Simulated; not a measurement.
Ideal-gas functions of CH$_{3}$F$_{2}$ISn (`[CH3][Sn]([F])([F])[I]`) at 800 K and 1 bar, from a frequency run at PBE0-D4/def2-TZVP.

Molar mass 298.65 g/mol, point group Cs (symmetry number 1), electronic degeneracy 1, moments of inertia 182.358, 704.987, 715.715 u Å². Harmonic wavenumbers (cm⁻¹, unscaled): 46, 91, 108, 130, 154, 178, 223, 548, 632, 632, 787, 791, 1224, 1441, 1445, 3080, 3189, 3192.

Use S(trans) = R[1.5 ln M + 2.5 ln T − 1.1517]; rotational temperatures θ = 24.2544 K / I; S(rot) = R[ln(√π/σ · √(T³/θAθBθC)) + 1.5]; for each mode x = 1.438777 ν̃/T, S = R[x/(eˣ − 1) − ln(1 − e⁻ˣ)] and H = RT x/(eˣ − 1); 1 cm⁻¹ = 0.0119627 kJ/mol; R = 8.31446 J/(mol·K).

Problem. By hand: the entropy, in J/(mol·K).

Solution. Translation 200.5. Rotation: θ = 0.133, 0.0344, 0.0339 K, giving 137.1. Vibration, mode by mode: 29.04, 23.37, 21.95, 20.42, 19.02, 17.82, 15.97, 8.76, 7.68, 7.68, 6.09, 6.05, 3.25, 2.39, 2.38, 0.21, 0.18, 0.18, in all 192.4. Electronic 0.0. Sum 530.0 J/(mol·K).

Problem. By hand: H − E and G − E in kJ/mol, counted from the electronic energy.

Solution. Zero-point energy ½ × 17891 × 0.0119627 = 107.0; thermal vibration 63.3; translation, rotation and pV give 4 RT = 26.6. H − E = 196.9 kJ/mol, and G − E = 196.9 − 800 × 530.0/1000 = -227.1 kJ/mol.

Vibration gives 36 % of the entropy, 94.8 J/(mol·K) of it from the modes under 150 cm⁻¹: soft modes count most, and the harmonic formula is weakest for them.

Wall times of runs on this molecule (8 atoms): PBE0-D4/def2-TZVP relaxation, 30 s; PBE0-D4/def2-TZVP vibrational analysis, 2.1 min. They ran on 4 threads of Arm Neoverse V2. The hosts were shared, so the times are rough. The program was a development build.
